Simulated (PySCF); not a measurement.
C2H9AlN2O (SMILES C[NH][Al]([OH])[NH]C), singlet, geometry from GFN2-xTB (such geometries of metal compounds can be far from the true shape).

The PySCF input:
```python
from pyscf import gto, scf, dft, solvent

mol = gto.M(
    atom='''
Al    0.14677599    0.35199866    0.27530252
N    -1.32596837   -0.58054063   -0.13463535
C    -2.68319046   -0.46392399    0.37086099
H    -1.25975724   -1.31912126   -0.82255644
H    -3.01417304   -1.38906939    0.85672115
H    -3.39317763   -0.22514640   -0.42939337
H    -2.71520426    0.33833776    1.10633537
N     1.69339446   -0.03984543   -0.53508555
C     2.02848859   -1.03558856   -1.53497360
H     2.50815096    0.50627621   -0.28095027
H     2.78674606   -1.73723797   -1.16827548
H     2.40787640   -0.57372936   -2.45393212
H     1.13472766   -1.60346094   -1.78551133
O     0.10906935    1.56276528    1.38214803
H     0.12039696    2.26482422    2.01416743
''',
    basis='6-31g',
    verbose=4,
)

mf = dft.RKS(mol)
mf.xc = 'b3lyp'
mf = mf.PCM()
mf.with_solvent.method = 'IEF-PCM'
mf.with_solvent.eps = 2.3741
mf.with_solvent.vdw_scale = 1.4
mf.kernel()
```

Task: What total energy does B3LYP/6-31G, IEF-PCM(toluene) (PySCF) give?

Result: -13845.1794 eV

Task: What is the computed HOMO energy (B3LYP/6-31G, IEF-PCM(toluene))?

Result: -5.42 eV

Task: What is the computed number of basis functions (B3LYP/6-31G, IEF-PCM(toluene))?

Result: 76

Task: Predict the Mulliken (on the basis functions themselves) charges in atom order from B3LYP/6-31G, IEF-PCM(toluene).

Result: Al1 1.41, N2 -0.92, C3 -0.21, H4 0.29, H5 0.13, H6 0.13, H7 0.15, N8 -0.91, C9 -0.21, H10 0.30, H11 0.13, H12 0.13, H13 0.13, O14 -0.95, H15 0.41
